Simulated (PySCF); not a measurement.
## Converging PAt in the basis (PBE0)

PySCF, UKS reference; triplet, unpaired electrons π ↑↑; De to P + At without counterpoise correction.

```csv
basis,relativity,functions,Re (Å),ωe (cm⁻¹),De (eV),μ (D)
def2-SVP,scalar-relativistic core potentials,44,2.498,339,2.19,0.38
cc-pV(D+d)Z/cc-pVDZ-PP,scalar-relativistic core potentials,46,2.490,343,2.22,0.37
def2-SVPD,scalar-relativistic core potentials,59,2.498,340,2.25,0.28
x2c-TZVPPall,spin-free X2C,125,2.462,352,2.38,0.44
```

Question: How does each smaller set differ from the one with most functions, x2c-TZVPPall?

Answer: def2-SVP: +3.6 pm, -3.7 % in ωe, -0.19 eV in De; cc-pV(D+d)Z/cc-pVDZ-PP: +2.8 pm, -2.6 % in ωe, -0.16 eV in De; def2-SVPD: +3.6 pm, -3.4 % in ωe, -0.13 eV in De. All at PBE0; the set with most functions is neither the basis-set limit nor always the best. The rows treat relativity differently, so the differences are not basis effects alone.

A positive dipole means P(−)At(+). Spin–orbit coupling is left out, which matters for elements this heavy, above all for dissociation energies. The state is the lowest determinant that a PBE0 search found; another state may lie lower at other levels.
